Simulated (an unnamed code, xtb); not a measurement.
**Ranking isomers of C4H11PSi**

8 gas-phase structures of C4H11PSi, from a drawn sample of its isomers (lower ones may exist). Each was relaxed with GFN2-xTB; where two conformers were screened, the lower at r2SCAN-D4/def2-SVP//GFN2-xTB is listed:

A. `C[SiH2]P1C[C@@H]1C`, a singlet
B. `P[SiH]1CCCC1`, a singlet
C. `C1CPCC[SiH2]1`, a singlet
D. `P[SiH2]C1CCC1`, a singlet
E. `C[C@@H]1CP[C@H]1[SiH3]`, a singlet
F. `C[C@@H]1CC[Si@H]1P`, a singlet
G. `[SiH3]PC1CCC1`, a singlet
H. `CC[C@@H]1P[C@H]1[SiH3]`, a singlet

Make a reasoned guess at their ranking by r2SCAN-D4/def2-SVP//GFN2-xTB single-point energy.

Calculated order at r2SCAN-D4/def2-SVP//GFN2-xTB: B (0.000), C (0.309), A (0.636), F (0.832), H (1.134), D (1.241), E (1.279), G (1.437) eV. Less than 1 kcal/mol parts D and E, so the order within that pair means little.

Energies above the lowest of each column, in eV; the last columns are at r2SCAN-D4/def2-SVP geometries and were run for some of them only (a dash: not run or not comparable):

```csv
structure,GFN2-xTB,HF/STO-3G,r2SCAN-D4/def2-SVP//GFN2-xTB,r2SCAN-D4/def2-SVP,CCSD(T)/def2-SVP + ΔMP2/def2-TZVPP
B,0.000,0.000,0.000,0.000,0.000
C,0.183,0.085,0.309,0.343,0.270
A,0.630,1.454,0.636,0.668,0.617
F,0.663,1.068,0.832,0.744,–
H,0.564,1.939,1.134,–,–
D,0.411,1.385,1.241,–,–
E,0.370,1.350,1.279,–,–
G,0.222,1.476,1.437,–,–
```

Every level run on B puts it lowest or level with the lowest. Some further structures that were screened fall inside this span and aren't listed. Flexible structures stand in one conformer each, not always the lowest. Frequencies (GFN2-xTB) were run for A, B, C alone. ΔMP2 is the change of the MP2 energy from the smaller to the larger basis.

Over these structures GFN2-xTB departs from r2SCAN-D4/def2-SVP//GFN2-xTB by 0.403 eV on average once a common shift is removed. The r2SCAN-D4/def2-SVP//GFN2-xTB energy: about 2 s on a shared host (unnamed code, xtb 6.7.1).

Hardware for the timed runs behind this: 4 threads of Arm Neoverse V1. The machines were shared, and the unnamed code was a development build.
